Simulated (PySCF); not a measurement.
# Calculated properties of HfCpF3, `[F][Hf+]1234([F])([F])<-[cH]5[cH]->1[cH]->2[cH-]->3[cH]->45`

Species: HfCpF3, C5H5F3Hf (singlet state).
Cartesian coordinates in Å at the PBE0-D3(BJ)/def2-SVP level; atoms count from 1:
```
atom  x, y, z in Å
Hf1    0.0972   -0.0147   -1.4051
C2    -1.2563   -0.0885    0.7135
C3    -0.5142    1.1182    0.7611
C4     0.8583    0.7835    0.8570
C5     0.9651   -0.6310    0.8758
C6    -0.3412   -1.1692    0.7891
H7    -2.3398   -0.1726    0.6239
H8    -0.9260    2.1255    0.7074
H9     1.6902    1.4872    0.8933
H10    1.8933   -1.2000    0.9285
H11   -0.5997   -2.2274    0.7638
F12    1.9159   -0.0157   -2.0187
F13   -0.7336    1.5071   -2.2306
F14   -0.7288   -1.5463   -2.2158
```

From PBE0-D3(BJ)/def2-SVP geometry optimisation, gas phase, def2 core potentials past Kr (PySCF):

- Rotational constants A, B, C: 1.733, 1.095, 1.094 GHz

PBE0/def2-SVPD ground state, ΔSCF and vertical TDDFT (core frozen in the response) (PySCF):

* Dipole moment: 3.48 D
* HOMO energy: -8.01 eV
* LUMO energy: -0.83 eV
* HOMO–LUMO gap: 7.18 eV
* Lowest singlet excitation: 5.80 eV (214 nm, f = 0.000)
* Lowest triplet excitation (Tamm–Dancoff): 5.05 eV
* Static isotropic polarisability: 83.6 au
* Vertical ionisation energy: 9.88 eV

PBE0/pcSseg-1 (def2-TZVP on Hf) ground state and GIAO shieldings (PySCF):

* Lowest Mulliken atomic charge: -0.41 e on F12/F13/F14
* Highest Mulliken atomic charge: +1.30 e on Hf1
* 13C chemical shifts (computed TMS as zero) by class: 119.7 (C2/C3/C4/C5/C6) ppm
* 1H chemical shifts (computed TMS as zero) by class: 6.64 (H7/H8/H9/H10/H11) ppm
* Mayer bond orders between heavy atoms: Hf1–C2 0.30, Hf1–C3 0.28, Hf1–C4 0.30, Hf1–C5 0.29, Hf1–C6 0.29, Hf1–F12 1.00, Hf1–F13 1.01, Hf1–F14 1.01, C2–C3 1.24, C2–C6 1.24, C3–C4 1.25, C4–C5 1.23, C5–C6 1.25

Monoisotopic mass (most abundant isotopes): 301.9809 u.

The 10 singlets span 5.80 to 7.63 eV, and their oscillator strengths add up to 0.26. The polarisability is 12.39 Å³ as a volume (1 au = 0.148185 Å³). The vertical singlet–triplet gap S1 − T1 is 0.75 eV (TDDFT singlet less Tamm–Dancoff triplet). The principal polarisabilities are 82.7, 83.8 and 84.3 au; their mean is the isotropic value. S1 lies 1.38 eV below the HOMO–LUMO gap. The dipole matches unit charges of opposite sign 0.72 Å apart (1 e·Å = 4.8032 D).

Geometry: PBE0-D3(BJ)/def2-SVP; no solvent or vibrations. Atoms past krypton carry effective core potentials; spin–orbit coupling is left out. Atoms bound to Hf lack the heavy atom's spin–orbit term in their shielding, so their NMR values are less reliable. NMR classes are plain means over equivalent atoms (diastereotopic ones count apart unless rotation or inversion swaps them), as if these changed places fast; in this geometry the members of some classes differ.

Wall-clock times with 14 atoms in the input: PBE0/pcSseg-1 Hf:def2-TZVP NMR shielding, 65 s; TDDFT PBE0/def2-SVPD, 2.9 min; PBE0-D3(BJ)/def2-SVP geometry optimisation, 3.9 min. They ran on one thread of Arm Neoverse V1. Each time covers all that its run computed. The hosts were shared with other jobs.
